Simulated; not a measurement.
Consider the substitution at a C–Si bond: `C[Si](O)(F)[TeH]` + `[SiH3]O[SiH2]S` → `CS[SiH2]O[SiH3]` + `O[SiH](F)[TeH]`.

Program: an electronic-structure code. Geometries: PBE0-D4/def2-TZVP. ΔE: electronic, gas phase. CBS: MP2 limit from def2 TZ/QZ plus the TZ coupled-cluster correction, frozen cores. DFT in def2-TZVPP. B3LYP here is the variant with VWN-RPA as its local correlation; programs differ in this. Elements past krypton have def2 core potentials. For Te outer-core shells are correlated without core-valence functions, which leaves a few kJ/mol of doubt a bond. One conformer a species, not always the lowest.

```
             level  ΔE (kJ/mol)  difference from CCSD(T)/CBS
            PBE-D4         66.3                         -3.3
         r2SCAN-D4         72.0                          2.4
           PBE0-D4         69.1                         -0.5
          B3LYP-D4         67.4                         -2.2
           ωB97X-V         68.5                         -1.1
           ωB97M-V         71.8                          2.2
            B2PLYP         69.0                         -0.6
               PBE         66.8                         -2.8
            r2SCAN         72.2                          2.6
              PBE0         69.6                          0.0
             B3LYP         68.1                         -1.5
     HF/def2-TZVPP         68.9                         -0.7
    MP2/def2-TZVPP         71.1                          1.5
SCS-MP2/def2-TZVPP         67.9                         -1.7
   CCSD/def2-TZVPP         71.9                          2.3
CCSD(T)/def2-TZVPP         70.9                          1.3
     HF/def2-QZVPP         68.2                         -1.4
    MP2/def2-QZVPP         70.2                          0.6
SCS-MP2/def2-QZVPP         67.2                         -2.4
      HF/CBS(def2)         68.2                         -1.4
     MP2/CBS(def2)         69.9                          0.3
    CCSD/CBS(def2)         70.6                          1.0
       CCSD(T)/CBS         69.6                            0
```

Largest T1 diagnostic among the species: 0.012.

CCSD(T)/CBS has its own doubt, a few kJ/mol and more with outer-core shells, so smaller differences from it don't rank the levels.

Wall-clock times of runs on species here (7 to 13 atoms): PBE-D4/def2-TZVPP single point (4 runs), 1.9 to 3.6 s each; r2SCAN-D4/def2-TZVPP single point (4 runs), 3.2 to 7 s each; wB97X-V/def2-TZVPP single point (4 runs), 5.5 to 12 s each; wB97M-V/def2-TZVPP single point (4 runs), 8 to 17 s each; PBE0-D4/def2-TZVP relaxation (4 runs), 35 s to 3.6 min each; CCSD(T)/def2-TZVPP single point (4 runs), 2.3 to 5.3 min each. They ran on 2 to 4 threads of various AMD EPYC, Arm Neoverse and Intel Xeon processors. The hosts were shared with other jobs. The program was a development build.
